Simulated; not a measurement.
A search over several starts for the lowest SCF solution of (HBe-mu-Me)2 (C₂H₈Be₂) at the given spin, in a small basis.

```yaml
crystal:
  periodic: [false, false, false]
  atoms:
    - {symbol: Be, position_ang: [-0.883450, 0.518572, 0.039851]}
    - {symbol: Be, position_ang: [0.762189, -0.419720, -0.542175]}
    - {symbol: C, position_ang: [-0.728047, -1.300558, 0.038060]}
    - {symbol: C, position_ang: [0.780100, 1.258133, 0.177490]}
    - {symbol: H, position_ang: [-2.042024, 1.204412, -0.015537]}
    - {symbol: H, position_ang: [1.713819, -0.936887, -1.343848]}
    - {symbol: H, position_ang: [-1.402107, -1.179587, 0.901120]}
    - {symbol: H, position_ang: [-1.297263, -1.821076, -0.731502]}
    - {symbol: H, position_ang: [0.043509, -2.004105, 0.389571]}
    - {symbol: H, position_ang: [0.306257, 1.718866, 1.058995]}
    - {symbol: H, position_ang: [0.994999, 2.067445, -0.519648]}
    - {symbol: H, position_ang: [1.752018, 0.894495, 0.547624]}
basis:
  gaussian: {orbitals: def2-SVP, initial_orbitals: start.molden}
hamiltonian: {xc: pbe0, dispersion: d4}
output: {orbitals: {seedname: orbitals}}
```

The file start.molden holds the orbitals of an earlier run on this structure, at another level or in another basis.

```sh
$ dft run in.yaml --threads 2 --pin off --events-out ev --progress --plain --max-ram 4352MiB
```

Shortened log:

```
Functional definition: PBE0
1048 factors; their error is unknown
mean field evaluation 1: about -3000.1577 eV, gradient 5.8e0 eV
mean field evaluation 2: about -3000.2574 eV, gradient 7.0e-2 eV
mean field evaluation 4: about -3000.2388 eV, gradient 6.8e-5 eV
mean field evaluation 8: about -3000.2404 eV, gradient 2.2e0 eV
mean field evaluation 16: about -3000.2388 eV, gradient 6.3e-5 eV
mean field -3000.23884066 eV, -110.2567437592 hartree, gradient 7.7e-5 eV, S^2 0.000000; 1 other end points of the search recorded, 0 dependent functions left out
reference -3000.23888160 eV, -110.2567452638 hartree; 14, 14 occupied and 72, 72 virtual orbitals, 1048 factors
Total energy: -3000.41344446 eV, -110.2631603308 hartree
```

It took 0.85 s on 2 threads of Intel Xeon 6975P-C on a shared host.

Another isomer (singlet) lies 0.34 eV lower at PBE0-D4/def2-TZVP; other spin states weren't run for this one.
